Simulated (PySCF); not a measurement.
**Calculated NMR data**

One computed conformer, relativity neglected, fast rotation and ring inversion assumed for equivalent nuclei, no solvent model. Geometry from GFN2-xTB; B3LYP/pcJ-1 coupling constants (spin–dipole term left out of most H,H and C,H couplings); GIAO PBE0/pcSseg-1 shieldings; PySCF 2.14.

References, each an isolated molecule treated in the same way: TMS for ¹H (σ = 31.72 ppm), ¹³C (σ = 186.93 ppm). Multiplet labels drop J under 1 Hz and among equivalent protons, and merge close values. Unscaled 3J(H,H) run several per cent high. Splittings of carbon signals by F and P are missing where no couplings were computed. Where no couplings were computed, multiplicities follow the n + 1 count of equivalent neighbours, and m marks all less simple cases (inequivalent or close neighbours, rings, F or P nearby). One-bond C–F couplings are unscaled and too large by tens of Hz. Shifts are as computed. Against solution values, carbons near 30 ppm lie about +3 ppm off and those near 130 ppm about +5 ppm. Of 1309 compounds with measured shifts, 239 miss one by over three times the rms of a fit or turn the order of signals round; such compounds aren't used in these exercises. OH and NH positions are gas-phase values without hydrogen bonding to other molecules.

**1.** `C(=C\F)/C=C/F`, C$_{4}$H$_{4}$F$_{2}$. ¹H NMR (600 MHz, computed): δ 7.15 (m, 2H), 6.05 (m, 2H). ¹³C{¹H} NMR (computed): δ 162.3 (CH, m), 113.3 (CH, m).

**2.** SMILES C=C([Si@@H](N)F)C(F)(F)F, C$_{3}$H$_{5}$F$_{4}$NSi. ¹H NMR (600 MHz, computed): δ 6.91 (m, 1H), 6.44 (m, 1H), 5.57 (m, 1H), 1.20 (br s, 2H). ¹³C{¹H} NMR (computed): δ 144.0, 140.5, 134.2.

Wall times: B3LYP/pcJ-1 indirect spin-spin coupling (10 atoms), 22 s; PBE0/pcSseg-1 NMR shielding (2 runs, 10 to 14 atoms), 8.2 to 66 s each. They ran on one thread of Arm Neoverse N1 or Arm Neoverse V1. The times give a sense of scale, and aren't a controlled comparison. The hosts were shared with other jobs.
